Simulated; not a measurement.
A set of 12 reactions (group exchange), with CCSD(T)/CBS values in kJ/mol:

| reaction | ΔE |
| --- | --- |
| `CN([SiH2]F)[SiH2]Cl` + `[AlH2][GeH3]` → `F[SiH2][AlH][GeH3]` + `CN[SiH2]Cl` | 79.7 |
| `S[SiH2][GeH3]` + `CCl` → `ClC[SiH2][GeH3]` + H₂S | 63.9 |
| `[AlH2][CH2][GeH3]` + `BC` → `B[CH2][AlH2]` + `[CH3][GeH3]` | -27.5 |
| `C[SiH]([SiH3])[NH][AlH2]` + BH₃ → `B[SiH](C)[SiH3]` + `[NH2][AlH2]` | 65.4 |
| `BCN=C=C` + `[OH][SnH3]` → `[BH2][SnH2][OH]` + `C=C=NC` | 10.0 |
| `C=[CH][GaH][GeH3]` + `[F][InH2]` → `[F][InH][GeH3]` + `C=[CH][GaH2]` | -14.8 |
| `CB[Te][AlH2]` + `BC1CC1` → `B[C]1([AlH2])CC1` + `CB[TeH]` | 107.7 |
| `O[C](F)(F)[GeH3]` + `B[SiH2]O` → `O[SiH2][BH][GeH3]` + `OC(F)F` | -57.4 |
| `BN[SiH](C)C` + `[SiH3]Cl` → `C[SiH](C)[SiH2]Cl` + `BN` | 48.9 |
| `BC(F)Cl` + `CCC(O)Cl` → `OBC(F)Cl` + `CCCCl` | -204.0 |
| `N[Si]([SiH3])(Cl)O[SiH3]` + `COC(C)C` → `CC(C)O[SiH3]` + `CO[Si](N)([SiH3])Cl` | 24.7 |
| `C=[N][Al]([NH2])[OH]` + `C=O` → `[NH2][Al]([OH])[CH]=O` + `C=N` | 71.3 |

Computed with an electronic-structure code on PBE0-D4/def2-TZVP structures; ΔE is electronic, products minus reactants. CCSD(T)/CBS is the MP2 limit (def2-TZVPP, def2-QZVPP) plus CCSD(T) − MP2 in def2-TZVPP, frozen cores. This one scheme is used for every species. Functionals use def2-TZVPP. B3LYP here is the variant with VWN-RPA as its local correlation; programs differ in this. Elements past krypton have def2 core potentials. For Ga, Ge, In, Sn, Te outer-core shells are correlated without core-valence functions, which leaves a few kJ/mol of doubt a bond. Scalar relativity is left out up to krypton. One conformer a species, not always the lowest. Close contacts that the SMILES don't draw, and that count in the energies: Cl···B 2.15 Å in `BC(F)Cl`.

Question: Give the mean, mean absolute and largest difference (level minus CCSD(T)/CBS, kJ/mol) for: PBE-D4, PBE0-D4, B3LYP-D4, ωB97M-V, B2PLYP, r2SCAN, PBE0, B3LYP, HF/def2-TZVPP, SCS-MP2/def2-TZVPP, CCSD(T)/def2-TZVPP, HF/def2-QZVPP, SCS-MP2/def2-QZVPP, CCSD/CBS(def2). (An estimate is asked.)

Answer: The calculation gave: 
```csv
level,mean,mean absolute,largest
PBE-D4,-4.9,9.5,-23.4
PBE0-D4,-2.5,6.8,-16.9
B3LYP-D4,0.0,2.6,6.0
ωB97M-V,1.4,3.0,8.7
B2PLYP,0.6,2.2,4.8
r2SCAN,-0.2,5.2,12.1
PBE0,-3.2,7.6,-20.9
B3LYP,-1.3,4.3,-13.7
HF/def2-TZVPP,5.1,8.6,-17.2
SCS-MP2/def2-TZVPP,3.1,3.7,10.2
CCSD(T)/def2-TZVPP,0.2,1.5,3.9
HF/def2-QZVPP,5.4,9.2,-17.7
SCS-MP2/def2-QZVPP,3.1,4.2,10.1
CCSD/CBS(def2),0.2,1.6,-5.4
```

The largest T1 diagnostic in the set is 0.016, for `[F][InH2]` (customary mark 0.02).

CCSD(T)/CBS is a level of theory with its own doubt, and the functionals carry their triple-zeta basis error, so these figures describe this set and don't rank the functionals.

Wall-clock times of runs on species here (3 to 15 atoms): PBE-D4/def2-TZVPP single point (48 runs), 0.2 to 6 s each on 2 to 4 threads, plus one NVIDIA H100 GPU for 5 of the runs; B97M-V/def2-TZVPP single point (38 runs), 0.55 to 22 s each on 2 to 4 threads; MP2/def2-QZVPP single point (36 runs), 3.2 to 52 s each on 2 to 4 threads, plus one NVIDIA H100 GPU for 5 of the runs; PBE0-D4/def2-TZVP vibrational analysis (38 runs), 2.9 s to 4.4 min each on 2 to 4 threads. They ran on various AMD EPYC, Arm Neoverse and Intel Xeon processors (where recorded). Some hosts and some GPUs were shared, so the times are rough. The program was a development build.
